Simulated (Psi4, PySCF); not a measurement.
Psi4 was given this input:
```
memory 2 GB

molecule mol {
1 1
C     2.400048    0.019179    0.084277
C     1.227998    0.009813    0.043121
C    -0.378505   -0.003025   -0.013291
F    -0.687061   -0.978161   -0.802501
F    -0.763827   -0.193231    1.205027
F    -0.715473    1.154080   -0.478597
}

set {
  basis 6-31g*
  reference rks
  scf_type pk
  puream true
  d_convergence 1e-8
  dft_radial_points 99
  dft_spherical_points 590
}

energy('wb97x-v')
print_variables()
```

Convert this to an input for PySCF.

One answer among several that fit: 
```python
from pyscf import gto, scf, dft

mol = gto.M(
    atom='''
C     2.40004799    0.01917905    0.08427678
C     1.22799826    0.00981307    0.04312069
C    -0.37850545   -0.00302468   -0.01329108
F    -0.68706059   -0.97816105   -0.80250066
F    -0.76382662   -0.19323094    1.20502668
F    -0.71547332    1.15408036   -0.47859695
''',
    basis='6-31g*',
    charge=1,
    verbose=4,
)

mf = dft.RKS(mol)
mf.xc = 'wb97x_v'
mf.grids.atom_grid = (99, 590)
mf.grids.prune = None
mf.kernel()
```

Both were run: Psi4 gave -412.974009 Eh and PySCF -412.974008 Eh, 0.001 mEh apart.
